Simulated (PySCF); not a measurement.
B(H)(F)2(HOMe) (CH₅BF₂O), SMILES CO.FBF (of its parts, which are bonded in the computed structure), neutral, multiplicity 1.

Geometry: B3LYP-D3(BJ)/def2-SVP.

Two levels are set side by side: PBE/def2-TZVP (PySCF) and r2SCAN/def2-TZVP (PySCF). Same geometry, gas phase. Differences are taken from unrounded values.

```csv
quantity,r2SCAN
orbital gap (eV),7.71
highest occupied level (eV),-7.76
lowest empty level (eV),-0.04
dipole moment (D),4.63
mean polarisability (bohr³),35.1
```

What does PBE give, and how far is it from r2SCAN? (Estimate from the structure and the level; the computed values follow.)


| quantity | PBE | PBE minus r2SCAN |
|---|---|---|
| orbital gap (eV) | 6.63 | -1.09 |
| highest occupied level (eV) | -7.36 | 0.39 |
| lowest empty level (eV) | -0.74 | -0.69 |
| dipole moment (D) | 4.56 | -0.07 |
| mean polarisability (bohr³) | 36.5 | 1.4 |

Rough cost on one machine, each run with all the roots and properties that it gave: r2SCAN against PBE about 4 times.
